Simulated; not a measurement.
Coupled-cluster diagnostics for C₇H₅⁺.

Geometry of the singlet (r2SCAN-D4/def2-SVP):

| atom | x (Å) | y (Å) | z (Å) |
| --- | --- | --- | --- |
| C1 | -1.298 | 0.761 | 0.352 |
| C2 | 0.788 | -0.223 | -0.134 |
| C3 | 0.903 | -1.557 | -0.589 |
| C4 | -0.529 | -1.736 | -0.543 |
| C5 | -0.716 | -0.411 | -0.085 |
| C6 | -0.187 | 1.647 | 0.566 |
| C7 | 1.091 | 1.060 | 0.274 |
| H8 | 1.734 | -2.213 | -0.871 |
| H9 | -2.347 | 1.012 | 0.514 |
| H10 | -0.304 | 2.677 | 0.920 |
| H11 | -1.189 | -2.578 | -0.775 |
| H12 | 2.055 | 1.561 | 0.370 |

Correlated methods freeze 7 core orbitals. Another isomer (singlet) lies 0.03 eV lower at r2SCAN-D4/def2-TZVP; other spin states weren't run for this one.

Task: Estimate the CCSD(T) correlation energy, the shares of MP2 and (T), T1 and the reference's ⟨S²⟩ for: charge 1, singlet, own geometry in def2-TZVP; and the rough time on 4 threads of Arm Neoverse V2 on a shared host.

Result: 
| state | basis | correlation (eV) | MP2 share (%) | (T) share (%) | T1 | ⟨S²⟩ (pure) | wall time | remarks |
| --- | --- | --- | --- | --- | --- | --- | --- | --- |
| charge 1, singlet, own geometry | def2-TZVP | -30.745 | 92.6 | 5.7 | 0.016 | 0.00 (0.00) | 7.9 min | restricted SCF unstable |
Customary marks for T1 are 0.02 (closed shells), 0.045 (open shells) and about 0.05 (3d metals). T1 stays under 0.02 throughout.
